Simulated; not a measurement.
A geometry optimisation was started from the structure below. [H3O4S]+ (intended: SMILES O=S(O)(O)=[OH+]), reference geometry (rough xTB geometry).

```xyz
8

O      0.0980    -1.2261    -0.9850
S      0.0030    -0.1392    -0.1092
O     -1.3886     0.4547     0.0335
O      0.8643     1.0601    -0.4815
O      0.4061    -0.4333     1.3263
H     -1.9145     0.6341    -0.7556
H      1.7724     0.9175    -0.7705
H      0.1593    -1.2679     1.7420
```
Charge +1, spin multiplicity 1.

Describe the outcome of relaxing it with PBE-D3(BJ)/def2-TZVP, restricted as run.

After 7 energy evaluations the energy has fallen by 4.14 kcal/mol and the intended bonds are there. The end point (C3): minimum.

Final geometry:
Bond lengths (Å): O1–S2 1.422, S2–O3 1.550, S2–O4 1.550, S2–O5 1.550, O3–H6 0.988, O4–H7 0.988, O5–H8 0.988; angles (°): O1–S2–O3 116.8, O1–S2–O4 116.8, O1–S2–O5 116.8, O3–S2–O4 101.3, O3–S2–O5 101.3, O4–S2–O5 101.3, S2–O3–H6 112.8, S2–O4–H7 112.8, S2–O5–H8 112.8.

Bonds are judged by distance (1.2 times the sum of covalent radii, 1.32 for bridging hydrogen, 1.5 where pieces are held stiffly; atoms across a flat four-ring of two O, N, S or halogen bridges, and doubly bridged s-block atoms, are not joined).

The first relaxation and Hessian took very roughly 4 core-minutes.
